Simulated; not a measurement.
Reactions of C3H3Cl2GaO2, SMILES `[Cl][Ga-]1([Cl])[O]C=CC=[O+]1`.

Isolated molecules relaxed with PBE0-D4/def2-TZVP; ΔE leaves out vibrations. CBS: MP2 limit from def2 TZ/QZ plus the TZ coupled-cluster correction, frozen cores. This one scheme is used for every species, atoms too. Double bonds are as drawn, so ΔE can hold a change between cis and trans. DFT in def2-TZVPP. No spin–orbit coupling; open shells (•) take unrestricted orbitals. Spin–orbit coupling would lower the free atoms: a little for C, Cl, O; clearly for Ga. For Ga outer-core shells are correlated without core-valence functions, so the limit isn't a true one: a few kJ/mol of doubt a bond, and 10 to 20 or more in all where bonds break to atoms. Scalar relativity is left out up to krypton. One conformer a species, not always the lowest.

```csv
reaction,PBE0-D4 (eV),LDA (SPW92) (eV)
`[Cl][Ga-]1([Cl])[O]C=CC=[O+]1` + H₂O → `[OH][Ga]([Cl])[Cl]` + `O=C/C=C\O`,1.11,0.91
`[Cl][Ga-]1([Cl])[O]C=CC=[O+]1` + HCl → `[Cl][Ga]([Cl])[Cl]` + `O=C/C=C\O`,0.50,0.41
`[Cl][Ga-]1([Cl])[O]C=CC=[O+]1` + `[CH3][Al]([CH3])[OH]` → `[CH3][Al-]1([CH3])[O]C=CC=[O+]1` + `[OH][Ga]([Cl])[Cl]`,-0.09,-0.09
`[Cl][Ga-]1([Cl])[O]C=CC=[O+]1` + `O[SiH3]` → `[SiH3][O][Ga]([Cl])[Cl]` + `O=C/C=C\O`,0.98,0.87
`[Cl][Ga-]1([Cl])[O]C=CC=[O+]1` + H–F → `[F][Ga-]1([Cl])[O]C=CC=[O+]1` + HCl,0.36,0.30
`[Cl][Ga-]1([Cl])[O]C=CC=[O+]1` → 3 C• + 2 Cl• + Ga• + 3 H• + 2 O•,48.57,56.59
`[Cl][Ga-]1([Cl])[O]C=CC=[O+]1` + `[F][Ga]([F])[Cl]` → `[F][Ga]([Cl])[Cl]` + `[F][Ga-]1([Cl])[O]C=CC=[O+]1`,-0.07,-0.09
`[Cl][Ga-]1([Cl])[O]C=CC=[O+]1` + H–F → `[F][Ga]([Cl])[Cl]` + `O=C/C=C\O`,0.91,0.77
`[Cl][Ga-]1([Cl])[O]C=CC=[O+]1` + `[OH][Ga]([F])[Cl]` → `[F][Ga-]1([Cl])[O]C=CC=[O+]1` + `[OH][Ga]([Cl])[Cl]`,-0.06,-0.07
`[Cl][Ga-]1([Cl])[O]C=CC=[O+]1` + `[CH3][Al]([CH3])[C]#N` → `N#[C][Ga]([Cl])[Cl]` + `[CH3][Al-]1([CH3])[O]C=CC=[O+]1`,-0.43,-0.46
```

Task: Give the CCSD(T)/CBS values in the same order. (Estimate.)

Result: Computed: 1.16, 0.60, -0.06, 0.99, 0.34, 48.06, -0.08, 1.00, -0.07, -0.42 eV.

Largest T1 diagnostic: 0.018, for `O=C/C=C\O`.

Wall times of runs on species here (2 to 17 atoms): PBE0-D4/def2-TZVPP single point (17 runs), 0.15 to 9.5 s each on 2 to 4 threads, plus one NVIDIA H100 GPU for 3 of the runs; PBE0-D4/def2-TZVP vibrational analysis (16 runs), 0.8 s to 4.7 min each on 2 to 4 threads, plus one NVIDIA H100 GPU for 2 of the runs. They ran on AMD EPYC 7R13 or Arm Neoverse V1 (where recorded). Some hosts and some GPUs were shared with other jobs. The program was a development build.
